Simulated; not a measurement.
Values are calculated unless marked as measured or tabulated.
Coulomb parameter of the 3d shell of the vanadium ion V+ in the model configuration [Ar] 3d3 4p1, as a second difference U = [E(n + 0.25) + E(n - 0.25) - 2 E(n)] / (0.25)^2 with all orbitals relaxed. "Bare": the charge of the atom changes with n. "Screened": the 4p shell takes up the change at fixed total charge, which measures U(3d,3d) + U(4p,4p) - 2 U(3d,4p). Level of theory: scalar-relativistic Kohn-Sham, r2SCAN, spin-unpolarised, spherical densities, finite nucleus; meta-GGA in the generalised Kohn-Sham scheme; Fermi nuclear charge, rms radius 3.6002 fm (a radial shooting solver on a logarithmic mesh with Libxc functionals). Estimate both.

Answer. U(bare) = 12.224 eV, U(screened by 4p) = 3.730 eV, against the Slater integral F0(3d,3d) = 18.660 eV with frozen orbitals.

Time and hardware: 5 timed runs behind this took 0.11 to 0.12 s of wall time each (median 0.12 s), on one thread (processor not recorded).
